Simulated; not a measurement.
Gas-phase electronic energies from the program, PBE0-D4/def2-TZVP geometries. CCSD(T)/CBS is the MP2 limit (def2-TZVPP, def2-QZVPP) plus CCSD(T) − MP2 in def2-TZVPP, frozen cores. DFT in def2-TZVPP. Each species was taken in one conformer, which may not be the lowest.

Consider the redistribution: `Cl[SiH2]C#C[SiH2]Cl` + `CS[Si](F)(F)Cl` → `F[Si](F)(Cl)S[SiH2]Cl` + `CC#C[SiH2]Cl`.

CCSD(T)/CBS gives -0.67 eV.

Task: Another level gave -0.75 eV. Which?
A. HF/def2-TZVPP
B. PBE0-D4/def2-TZVPP
C. MP2/def2-TZVPP
D. r2SCAN/def2-TZVPP

Result: D. r2SCAN -0.75, HF/def2-TZVPP -0.63, MP2/def2-TZVPP -0.69, PBE0-D4 -0.79 eV.

Largest T1 diagnostic among the species: 0.011.

The D4 term adds −0.08 eV with B3LYP and −0.05 eV with PBE0; it sums over pairs of atoms, weighted by their polarisabilities, and B3LYP, whose exchange is more repulsive, gets the larger term.

B3LYP here is the variant with VWN-RPA as its local correlation; programs differ in this.

CCSD(T)/CBS has its own doubt, a few kJ/mol and more with outer-core shells, so smaller differences from it don't rank the levels.

Wall times of runs on species here: PBE0-D4/def2-TZVP vibrational analysis (2 runs), 2.7 to 4 min each. They ran on 4 threads of Arm Neoverse V1 (where recorded). Some shared hosts; development build.
